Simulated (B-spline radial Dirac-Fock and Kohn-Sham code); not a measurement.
# Form factor and incoherent scattering function of Hs

System: the Hs atom, [Rn] 5f14 6d6 7s1 7p1 (an excited configuration).

Input of the calculation (task.json; shells as n, l, electrons):

```json
{"items": [{
  "Z": 108,
  "q": 0,
  "cfg": [[1, 0, 2], [2, 0, 2], [2, 1, 6], [3, 0, 2], [3, 1, 6], [3, 2, 10], [4, 0, 2], [4, 1, 6], [4, 2, 10], [4, 3, 14], [5, 0, 2], [5, 1, 6], [5, 2, 10], [5, 3, 14], [6, 0, 2], [6, 1, 6], [6, 2, 6], [7, 0, 1], [7, 1, 1]],
  "A": 269,
  "rrms": 5.9666,
  "do": ["scatter"],
  "s": [0.0, 0.05, 0.1, 0.15, 0.2, 0.25, 0.3, 0.35, 0.4, 0.45, 0.5, 0.6, 0.7, 0.8, 0.9, 1.0, 1.1, 1.2, 1.4, 1.6, 1.8, 2.0, 2.5, 3.0, 3.5, 4.0, 5.0, 6.0],
  "pz": [0, 0.1, 0.14, 0.19, 0.25, 0.34, 0.47, 0.64, 0.87, 1.2, 1.6, 2.2, 3.0, 4.1, 5.6, 7.6, 10.0, 14.0, 19.0, 26.0, 36.0],
  "hv_scatter": [2000, 5000, 10000, 20000, 30000, 50000, 200000, 1000000]
}]}
```

Launch: `python xray_run.py task.json out`

Calculated with an atomic code on a B-spline grid, using configuration-average Dirac-Fock orbitals. f₀ is the Fourier transform of the spherical electron density, S the Waller-Hartree incoherent function, and s = sin θ/λ. The electron scattering factor follows from the Mott-Bethe formula f_e = 0.023934 Å⁻¹·(Z − f₀)/s².

```csv
s (Å⁻¹),f₀,S,f_e (Å)
0,108.000,0.000,–
0.05,106.336,2.029,15.931
0.1,102.448,5.689,13.288
0.15,97.659,9.312,11.000
0.2,92.589,12.665,9.221
0.25,87.558,15.832,7.828
0.3,82.726,18.828,6.721
0.35,78.164,21.640,5.829
0.4,73.902,24.291,5.101
0.45,69.949,26.807,4.497
0.5,66.303,29.200,3.992
0.6,59.875,33.620,3.199
0.7,54.472,37.616,2.615
0.8,49.922,41.301,2.172
0.9,46.070,44.729,1.830
1,42.780,47.911,1.561
1.1,39.937,50.870,1.346
1.2,37.444,53.641,1.173
1.4,33.192,58.696,0.914
1.6,29.564,63.041,0.733
1.8,26.344,66.631,0.603
2,23.479,69.594,0.506
2.5,17.997,75.493,0.345
3,14.765,80.411,0.248
3.5,12.872,84.621,0.186
4,11.453,88.049,0.144
5,8.890,92.877,0.095
6,6.880,96.087,0.067
```

f₀ starts at the number of electrons, 108, and has fallen to half at s ≈ 0.71 Å⁻¹. The sum of ⟨r²⟩ over the electrons is 98.43 bohr². It fixes the forward electron scattering factor, f_e(0) = (a₀/3)Σ⟨r²⟩ = 17.362 Å.
